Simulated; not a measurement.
The numbers below are computed, except where a source is named.
Es7+, 92 electrons, occupied as [Rn] 5f6.

Code: a radial shooting solver on a logarithmic mesh with Libxc functionals. Model: scalar-relativistic Kohn-Sham, r2SCAN, spin-polarised, spherical densities, finite nucleus; open shells are filled with parallel spins first (spin-orbit coupling, left out, can overturn this in heavy ions); meta-GGA in the generalised Kohn-Sham scheme; Fermi nuclear charge, rms radius 5.85 fm (estimated from 0.836 A^(1/3) + 0.57 fm).

Energy parts (hartree):
part                       energy
total                 -33787.1297
kinetic                41066.2377
electron-nucleus      -86387.4630
Hartree                12070.2315
exchange-correlation    -536.1358

Orbitals (lengths in bohr, moments of r in powers of bohr):
| orbital | occ. | eigenvalue (hartree) | <r^4> |
|---|---|---|---|
| 1s down | 1 | -5117.211 | 1.313e-07 |
| 1s up | 1 | -5117.211 | 1.313e-07 |
| 2s up | 1 | -989.5344 | 0.00001729 |
| 2s down | 1 | -989.5343 | 0.00001729 |
| 2p up | 3 | -799.7943 | 0.00001709 |
| 2p down | 3 | -799.7937 | 0.00001709 |
| 3s up | 1 | -259.3079 | 0.0006070 |
| 3s down | 1 | -259.2527 | 0.0006068 |
| 3p up | 3 | -207.3703 | 0.0007705 |
| 3p down | 3 | -207.3114 | 0.0007702 |
| 3d up | 5 | -167.1685 | 0.0006031 |
| 3d down | 5 | -167.1234 | 0.0006028 |
| 4s up | 1 | -72.15299 | 0.01178 |
| 4s down | 1 | -72.12855 | 0.01179 |
| 4p up | 3 | -55.18211 | 0.01701 |
| 4p down | 3 | -55.16752 | 0.01701 |
| 4d up | 5 | -39.79165 | 0.02099 |
| 4d down | 5 | -39.77209 | 0.02096 |
| 4f up | 7 | -24.17101 | 0.02163 |
| 4f down | 7 | -24.12611 | 0.02153 |
| 5s up | 1 | -19.72668 | 0.1949 |
| 5s down | 1 | -19.57517 | 0.1919 |
| 5p up | 3 | -14.31988 | 0.3217 |
| 5p down | 3 | -14.11480 | 0.3178 |
| 5d up | 5 | -9.01331 | 0.5839 |
| 5d down | 5 | -8.77614 | 0.5854 |
| 6s up | 1 | -5.80412 | 3.443 |
| 6s down | 1 | -5.64437 | 3.658 |
| 6p up | 3 | -4.27325 | 6.628 |
| 6p down | 3 | -4.16954 | 7.035 |
| 5f up | 6 | -4.00884 | 1.877 |
| 5f down | 0 | -3.78058 | 2.046 |

The highest occupied level is 5f up at -109.09 eV. The spin density at the nucleus is -17.8 e/bohr^3 (1s 0.2, 2s -3.4, 3s -57.7, 4s 73.6, 5s -206.4, 6s 175.9). The electron density at the nucleus is 1.255e+07 e/bohr^3 (large components only). Summed over all electrons, <r^2> = 36.71 bohr^2, which gives a Langevin (diamagnetic) susceptibility term of -29.1 x 10^-6 cm^3/mol. Spin moment in Bohr magnetons: 6.

The run behind this took 0.39 s of wall time on one thread (processor not recorded).
